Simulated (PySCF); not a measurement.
CH9Ge3N.
Atom-mapped SMILES: `[H]/[N:1]=[CH:2]\[GeH:3]([GeH3:4])[GeH3:5]` (hydrogens: H6 on N1; H7 on C2; H8 on Ge3; H9, H10, H11 on Ge4; H12, H13, H14 on Ge5)

Theory: PySCF, PBE0-D3(BJ)/def2-SVP geometry optimisation, gas phase.

Problem. Give the optimised bond lengths and angles.

Solution. 
```
                   bond  length (Å)
                  N1=C2       1.267
                 C2–Ge3       1.984
       Ge3–Ge4, Ge3–Ge5       2.429
                  N1–H6       1.028
                  C2–H7       1.107
                 Ge3–H8       1.545
Ge4–H9 and 5 like bonds       1.540
```

Bonds in one row agree within 0.01 Å and their mean is given. A selection of angles:
```
      angle  degrees
   C2–N1–H6    111.6
  N1–C2–Ge3    128.0
   N1–C2–H7    116.8
  Ge3–C2–H7    115.2
 C2–Ge3–Ge4    109.4
  C2–Ge3–H8    108.1
Ge4–Ge3–Ge5    111.3
 Ge4–Ge3–H8    108.5
 Ge5–Ge3–H8    110.5
 Ge3–Ge4–H9    110.7
Ge3–Ge4–H10    110.0
 H9–Ge4–H10    108.9
H12–Ge5–H13    107.9
```

Dihedral angles: N1–C2–Ge3–Ge4 -113° (anticlinal); H6–N1–C2–Ge3 -1° (synperiplanar). The mirror-image conformer, all signs reversed, is as good.

Ge3 (germanium bonded to C, 2 Ge and H) is tetrahedral (angles from 108.1° to 111.3°). Ge4 (germanium bonded to Ge and 3 H) is tetrahedral (angles from 108.8° to 110.7°). Of the pairs four or more bonds apart, H6···H12 is among the closest relative to their van der Waals radii: 2.31 Å, 96 % of the sum of Bondi's values.

Point group: C1 (no symmetry element, even within 0.4 Å). No frequency check. The numbers are those of one conformer.

Run time: the PBE0-D3(BJ)/def2-SVP geometry optimisation behind this (14 atoms in its input) took 8.1 min of wall time on one thread of Arm Neoverse N1, with a peak memory of 0.92 GiB. The host was shared, so the time is rough.
